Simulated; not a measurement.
One start relaxed at several levels (unnamed code in 6-31G; correlated levels with the program's default frozen cores; the program runs unrestricted): [BO]+, multiplicity 3.

```xyz
2

B      0.0491    -0.0485    -0.5609
O     -0.0491     0.0485     0.5609
```
Charge +1, spin multiplicity 3.

FCI started from a stationary point reached with frozen-core CCSD(T)/6-31G. Bonds are judged by distance (1.2 times the sum of covalent radii, 1.32 for bridging hydrogen, 1.5 where pieces are held stiffly; atoms across a flat four-ring of two O, N, S or halogen bridges, and doubly bridged s-block atoms, are not joined).

The multiplicity alone is fixed; the levels may sit in different spatial states.

```json
[
 {"level": "HF", "first stationary point": "minimum", "lowering from it (kcal/mol)": "0.0", "final structure": "same bonds", "point group": "C∞v", "B–O bonds (Å)": "1.331", "lowest mode (cm⁻¹)": "1375", "rough cost (core-s, shared machine)": "5"},
 {"level": "PBE0", "first stationary point": "minimum", "lowering from it (kcal/mol)": "0.0", "final structure": "same bonds", "point group": "C∞v", "B–O bonds (Å)": "1.347", "lowest mode (cm⁻¹)": "1331", "rough cost (core-s, shared machine)": "10"},
 {"level": "MP2", "first stationary point": "minimum", "lowering from it (kcal/mol)": "0.0", "final structure": "same bonds", "point group": "C∞v", "B–O bonds (Å)": "1.353", "lowest mode (cm⁻¹)": "1356", "rough cost (core-s, shared machine)": "9"},
 {"level": "CCSD(T)", "first stationary point": "minimum", "lowering from it (kcal/mol)": "0.0", "final structure": "same bonds", "point group": "C∞v", "B–O bonds (Å)": "1.371", "lowest mode (cm⁻¹)": "1232", "rough cost (core-s, shared machine)": "30"},
 {"level": "FCI", "first stationary point": "minimum", "lowering from it (kcal/mol)": "0.0", "final structure": "same bonds", "point group": "C∞v", "B–O bonds (Å)": "[?]", "lowest mode (cm⁻¹)": "[?]", "rough cost (core-s, shared machine)": "500 (from a pre-relaxed start)"}
]
```

Estimate the withheld FCI entries.


- FCI, B–O bonds (Å): 1.373
- FCI, lowest mode (cm⁻¹): 1213

HF: No other multiplicity that converged ends lower.
HF, PBE0: At the end point <S²> = 2.00.
PBE0: At this level the state lies 3.51 kcal/mol above the end found at multiplicity 1.
MP2: At this level the state lies 20.8 kcal/mol above the end found at multiplicity 1.
MP2, CCSD(T): At the end point <S²> of the reference = 2.00.
CCSD(T): At this level the state lies 9.14 kcal/mol above the end found at multiplicity 1.
FCI: At this level the state lies 9.72 kcal/mol above the end found at multiplicity 1.
FCI: Full CI is exact only within this basis and frozen core, and gives the lowest state of the symmetry of its starting determinant.
